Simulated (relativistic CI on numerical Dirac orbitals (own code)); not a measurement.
Radial Dirac CI calculation of Pa III.

Command:

```sh
python run_levels.py task.json out
```

Input:

```
atom Pa  Z=91  charge=2  electrons=89
nucleus A=231  rms_radius_fm=5.6995
hamiltonian dirac-coulomb  breit=on  qed=on  c_scale=1
orbitals kli  potential=per-configuration
slater_scale 1
correlation none
mixing on
grid step=0.0125 r_max=86.5
scf mixing=0.4 start=green max_iterations=150 tolerance=2e-08 node_fill=0.05
configurations
  [Rn] 5f2 6d
end
```

Output:

```
SCF 1: [Rn] 5f2 6d
 iter      energy (Ha)   residual   last orbital (Ha)
    1    -27232.735688   2.83e+00     -1.05009
    2    -27269.704427   1.02e+00     -0.66612
    3    -27273.212093   3.47e-01     -0.60823
    4    -27273.536707   1.68e-01     -0.65785
    5    -27273.594096   5.20e-02     -0.65988
    6    -27273.592471   8.50e-03     -0.63523
    7    -27273.594461   4.84e-03     -0.63300
    8    -27273.595190   3.23e-03     -0.62803
    9    -27273.595078   1.71e-03     -0.62644
   10    -27273.595053   7.86e-04     -0.62507
   11    -27273.595046   3.85e-04     -0.62442
   12    -27273.595039   9.70e-07     -0.62380
   13    -27273.595039   4.19e-07     -0.62380
   14    -27273.595039   1.04e-07     -0.62380
   15    -27273.595039   1.63e-08     -0.62380
orbital energies (Ha): 5d5/2 -3.8512  6s -2.2444  6p1/2 -1.6267  6p3/2 -1.3293  5f5/2 -0.6705  5f7/2 -0.6451  6d3/2 -0.6469  6d5/2 -0.6238
configuration averages (Ha): Dirac-Coulomb, Breit, QED
  5f2 6d                      -27273.595039   36.091141   25.346005
levels: no., configuration, term, J, E (cm-1), weight
   1 5f2 6d                 4K   11/2             0.0  0.72
   2 5f2 6d                 2H   9/2           3034.1  0.64
   3 5f2 6d                 4G   5/2           3253.1  0.76
   4 5f2 6d                 4K   13/2          3940.5  0.92
   5 5f2 6d                 2H   11/2          4266.7  0.46
   6 5f2 6d                 4I   9/2           4444.0  0.61
   7 5f2 6d                 4H   7/2           5030.7  0.72
   8 5f2 6d                 4G   7/2           5833.0  0.73
   9 5f2 6d                 4I   11/2          6839.3  0.93
  10 5f2 6d                 4K   15/2          7804.6  1.00
  11 5f2 6d                 4H   9/2           7807.4  0.79
  12 5f2 6d                 4G   9/2           8856.5  0.74
  13 5f2 6d                 2I   11/2          8923.1  0.43
  14 5f2 6d                 2F   5/2           9343.0  0.43
lowest total energy -27212.258340 Ha
end: converged
```

With so few configurations and no correlation, terms lie too far apart (by 10 to 50 % or more near neutrality), their order can be wrong, and levels of other configurations are missing. Terms and fine structure of an open d or f shell near neutrality can be off by tens of per cent either way.
